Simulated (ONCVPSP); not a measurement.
**Building the ONCV potential for lead (LDA (Perdew-Wang 92), scalar-relativistic).**

Input for ONCVPSP 4.0.1:

```
# ATOM AND REFERENCE CONFIGURATION
# atsym  z   nc   nv     iexc    psfile
  Pb 82.00   10    5  -001012      upf
#
#   n    l    f
    1    0    2.00
    2    0    2.00
    2    1    6.00
    3    0    2.00
    3    1    6.00
    3    2   10.00
    4    0    2.00
    4    1    6.00
    4    2   10.00
    4    3   14.00
    5    0    2.00
    5    1    6.00
    5    2   10.00
    6    0    1.75
    6    1    2.25
#
# PSEUDOPOTENTIAL AND OPTIMIZATION
# lmax
    2
#
#   l,   rc,      ep,       ncon, nbas, qcut
    0    1.10    0.00    4    7   12.00
    1    1.30    0.00    5    9   10.80
    2    2.05    0.00    3    7    6.60
#
# LOCAL POTENTIAL
# lloc, lpopt,  rc(5),   dvloc0
    4    5    1.10    0.00
#
# VANDERBILT-KLEINMAN-BYLANDER PROJECTORs
# l, nproj, debl
    0    2    4.00
    1    2    0.60
    2    2    0.50
#
# MODEL CORE CHARGE
# icmod, fcfact, rcfact
    3    3.50    1.80
#
# LOG DERIVATIVE ANALYSIS
# epsh1, epsh2, depsh
   -7.00    5.00    0.04
#
# OUTPUT GRID
# rlmax, drl
    6.00    0.01
#
# TEST CONFIGURATIONS
# ncnf
    4
# nvcnf
#   n    l    f
    5
    5    0    2.00
    5    1    6.00
    5    2   10.00
    6    0    2.00
    6    1    2.00
#
    5
    5    0    2.00
    5    1    6.00
    5    2   10.00
    6    0    2.00
    6    1    1.00
#
    5
    5    0    2.00
    5    1    6.00
    5    2   10.00
    6    0    2.00
    6    1    0.00
#
    5
    5    0    2.00
    5    1    6.00
    5    2   10.00
    6    0    1.00
    6    1    0.00
#
```

Command:

```bash
oncvpsp.x < Pb.dat > Pb.out
```

The program printed (shortened: citation, most of the input echo, consistency checks and plot data are left out):

```
ONCVPSP  (Optimized Norm-Conservinng Vanderbilt PSeudopotential)
scalar-relativistic version 4.0.1

#   n    l    f        energy (Ha)
    1    0    2.00    -3.2365051E+03
    2    0    2.00    -5.7894493E+02
    2    1    6.00    -4.9671677E+02
    3    0    2.00    -1.3897650E+02
    3    1    6.00    -1.1540685E+02
    3    2   10.00    -9.1348532E+01
    4    0    2.00    -3.1449779E+01
    4    1    6.00    -2.3725008E+01
    4    2   10.00    -1.4788349E+01
    4    3   14.00    -4.9142337E+00
    5    0    2.00    -5.3247057E+00
    5    1    6.00    -3.1760946E+00
    5    2   10.00    -7.9850794E-01
    6    0    1.75    -4.6349766E-01
    6    1    2.25    -1.4291173E-01

Reference configufation results
  iterations    22
  all-electron total energy (Ha)   -2.08706134D+04

Begin loop to  construct optimized pseudo wave functions
and semi-local pseudopoentials for all angular momenta

Calculating optimized projector #   1

 for l=   0

    Fraction of norm inside rc  0.829948
    Optimizing pswf for qcut=  12.01 a_B^-1,  ecut=  72.17 Ha
    Residual kinetic energy error=  9.48D-07 Ha
 ERROR pspot:  first pseudo wave function has node,          program will stop
 ERROR pspot: try changing psp parameters for this l
```

The run stopped because the optimised pseudo-wave of the first projector has a node, so the radial equation cannot be inverted for a potential.

The run took about 0.21 s on one core of a shared server CPU.
